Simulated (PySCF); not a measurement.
MgF2, SMILES [F][Mg][F]. Heavy atoms are numbered as in [Mg:1]([F:2])[F:3].

Geometry optimised at ωB97X-D3(BJ)/def2-TZVP. The isomer is the one that the SMILES or the coordinates give; other isomers of the formula were not compared.

Method: PBE0/def2-TZVPD (PySCF).

ESP charges are fitted to the potential on shells at 1.4 to 2.0 van der Waals radii. Atomic charges (e), one atom of each kind:

```tsv
atom	ESP fit	IAO	meta-Löwdin
Mg1	1.30	1.78	1.72
F2	-0.65	-0.89	-0.86
```
